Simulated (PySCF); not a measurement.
Exercise with solution: dipole moment from atomic charges

In(Cl)3(SH2) (Cl3H2InS), SMILES S.[Cl][In]([Cl])[Cl] (of its parts, which are bonded in the computed structure), neutral, multiplicity 1. Atoms are numbered in the order given.

```xyz
7

In     0.2311    -0.1942     0.0000
Cl     2.3375     0.8470     0.0000
Cl    -0.6118    -1.1120     2.0120
Cl    -0.6118    -1.1120    -2.0120
S     -1.6069     1.9010     0.0000
H     -2.2761     1.2549     0.9869
H     -2.2761     1.2549    -0.9869
```
Charge 0, spin multiplicity 1.

The structure is a stationary point at B3LYP-D3(BJ)/def2-SVP. The structure was generated by enumeration; whether it is a known compound was not checked. The def2 effective core potentials stand for the cores of In; spin–orbit coupling is left out.

Charges (e) from PBE/def2-TZVP (PySCF):

```
atom  ESP fit  Mulliken
----  -------  --------
In1     0.508     0.782
Cl2    -0.230    -0.329
Cl3    -0.266    -0.348
Cl4    -0.266    -0.348
S5     -0.065    -0.199
H6      0.159     0.221
H7      0.159     0.221
```

The dipole moment of the full density is 4.18 D.

**Question.** What dipole moment does each set of point charges give, and which comes closer to that of the density?

**Answer.** 
μ = Σ q r, and 1 e Å = 4.8032 D.
ESP fit: Σ q r = (-0.714, 0.574, 0.000) e Å, |μ| = 4.40 D.
Mulliken: Σ q r = (-0.849, 0.520, 0.000) e Å, |μ| = 4.78 D.
ESP fit comes closer in size. Point charges leave out the atoms' own dipoles (lone pairs, polarised bonds); fits to the potential absorb them, partitions of the density don't.
